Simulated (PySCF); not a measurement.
**Structure elucidation problem**

Molecular formula: C₆H₆FNO₂. Simulated spectra:

$^{1}$H NMR (400 MHz, computed): δ 6.11 (m, 1H), 5.46 (s, 1H), 5.27 (m, 1H), 4.97 (m, 1H), 4.92 (m, 1H), 4.69 (m, 1H).

$^{13}$C{$^{1}$H} NMR (computed): δ 120.5, 119.4, 77.7, 76.4, 69.7, 51.9.

Computed data (PySCF): GFN2-xTB geometry, NMR shieldings at PBE0/pcSseg-1/GIAO. In vacuum, single conformer, no relativistic terms.

Shifts are taken against calculated references (same method and geometry level): $^{1}$H, $^{13}$C vs TMS.

Which candidate is it?
A. COc1cc(F)cc[n+]1[O-]
B. O=CN[C@@H]1C=COC=C1F
C. CO/C=C(/C#N)O/C=C/F
D. N#C[C@@H]1OC[C@]12CO[C@@H]2F

Results:

D. 

- The formula gives 4 degrees of unsaturation (2 rings in the answer).
- 6 carbon signals for 6 carbons: no two carbons are equivalent.
- Carbon types of the structure: 2 × C, 2 × CH, 2 × CH2, which accounts for all hydrogens.
- δC 120.5: nitrile carbon; C≡N carbons fall here, among the sp2 signals but without a proton.
- δC 119.4: sp3 CH bonded to F and O; 2 electronegative neighbours deshield it.
- δC 77.7, 76.4: sp3 CH2 bonded to O; deshielded by the electronegative neighbour.
- δC 69.7: sp3 CH bonded to O, α to a nitrile; deshielded by the electronegative neighbour.
- δH 5.46: hydrogen on an sp3 CH bonded to O, α to a nitrile; its carbon carries O, an electronegative neighbour.

The others: O=CN[C@@H]1C=COC=C1F would give 5 signals for carbon-bound and other non-exchanging H, not 6; CO/C=C(/C#N)O/C=C/F would give 4 signals for carbon-bound and other non-exchanging H, not 6; COc1cc(F)cc[n+]1[O-] would give 4 signals for carbon-bound and other non-exchanging H, not 6.

Splittings by $^{19}$F in the carbon and heteronuclear signals aren't shown, as no couplings were computed. Shifts are as computed. Against solution values, carbons near 30 ppm lie about +3 ppm off and those near 130 ppm about +5 ppm (rms about the fit 2.1 ppm; single classes can miss by 10 ppm). Of 1328 compounds with measured shifts, 309 miss one by over three times the rms of a fit or turn the order of signals round; such compounds aren't used in these exercises. Signals without a measured value on file couldn't be tested in this way; 1H shifts scatter by 0.2 ppm about their fit, and single ones miss by 0.5 ppm. No couplings were computed; multiplicities are counted from neighbouring protons, with m where these are inequivalent, close in shift, in a saturated or five-membered ring or joined by F or P, and br s for small geminal =CH2 splittings.

Timing: 4 timed runs behind this (PBE0/pcSseg-1 NMR shielding; inputs of 16 atoms) took 32 to 75 s of wall time each, on one thread of various Arm Neoverse and Intel Xeon processors (where recorded). Some hosts were shared with other jobs, which can slow a run.
